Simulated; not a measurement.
Calculated with an electronic-structure code (gas phase, PBE0-D4/def2-TZVP geometries, no zero-point term in ΔE). CCSD(T)/CBS is the MP2 limit (def2-TZVPP, def2-QZVPP) plus CCSD(T) − MP2 in def2-TZVPP, frozen cores. This one scheme is used for every species. Functionals use def2-TZVPP. B3LYP here is the variant with VWN-RPA as its local correlation; programs differ in this. For Ga outer-core shells are correlated without core-valence functions, which leaves a few kJ/mol of doubt a bond. Scalar relativity is left out up to krypton.

Consider the formal exchange of groups at a C–C bond: `C#CCC#N` + `[F][GaH2]` → `N#[C][GaH][F]` + `C#CC`.

`C#CCC#N`:

```xyz
8

C     1.680    0.796   -0.735
C     0.749    0.361   -0.121
C    -0.376   -0.165    0.638
C    -1.434   -0.704   -0.212
N    -2.276   -1.133   -0.864
H     2.505    1.182   -1.285
H    -0.808    0.621    1.266
H    -0.039   -0.958    1.313
```

`[F][GaH2]`:

Z-matrix (Å, degrees):
```
Ga
F 1 1.759
H 1 1.555 2 113.8
H 1 1.555 2 113.8 3 -180.0
```

`N#[C][GaH][F]`:

Cartesian coordinates in Å:
```
N -1.778 0.594 -1.502
C -0.926 0.303 -0.783
Ga 0.492 -0.266 0.399
F 1.207 1.067 1.261
H 1.005 -1.698 0.625
```

`C#CC`:

```xyz
7

C    -1.065    1.288   -0.312
C    -0.314    0.379   -0.092
C     0.595   -0.719    0.174
H    -1.732    2.094   -0.507
H     1.523   -0.356    0.622
H     0.145   -1.438    0.863
H     0.848   -1.247   -0.748
```

(1) Is it downhill or uphill in electronic energy at CCSD(T)/CBS, and by how much? (Best estimate.)

(2) What do these levels give: PBE-D4, B97M-V, r2SCAN0-D4, B3LYP, HF/def2-SVP, MP2/def2-TZVPP? (An estimate is asked.)

Largest T1 diagnostic among the species: 0.015.

Answers

(1) The calculation gave: Downhill: ΔE = -17.4 kcal/mol.

(2) The calculation gave: PBE-D4 -14.7, B97M-V -14.7, r2SCAN0-D4 -16.4, B3LYP -16.1, HF/def2-SVP -16.6, MP2/def2-TZVPP -18.1 kcal/mol.

At CCSD(T), def2-SVP lies +1.4 kcal/mol from the extrapolated value and def2-TZVPP −0.6 kcal/mol. Leaving LDA and LC-ωPBE aside and taking each functional with its dispersion term where it has one, the values, not all of them listed here, spread over 2.4 kcal/mol, from B2PLYP to PBE-D4. LDA lies +2.6 kcal/mol from PBE without D4.

Wall-clock times of runs on species here (4 to 8 atoms): LC-wPBE/def2-TZVPP single point (2 runs), 0.75 to 1.9 s each on 2 to 4 threads; PBE0-D4/def2-TZVPP single point (4 runs), 0.75 to 2.5 s each on 2 to 4 threads; r2SCAN0-D4/def2-TZVPP single point (4 runs), 1.4 to 3.1 s each on 2 to 4 threads; CCSD(T)/def2-QZVPP single point, 7 s on one NVIDIA H100 GPU, with 2 threads; PBE0-D4/def2-TZVP relaxation (4 runs), 4.9 to 18 s each on 2 to 4 threads; PBE0-D4/def2-TZVP vibrational analysis (4 runs), 21 to 65 s each on 2 to 4 threads. The processor was Arm Neoverse V1 (where recorded). Some hosts and some GPUs were shared, and the program was a development build.
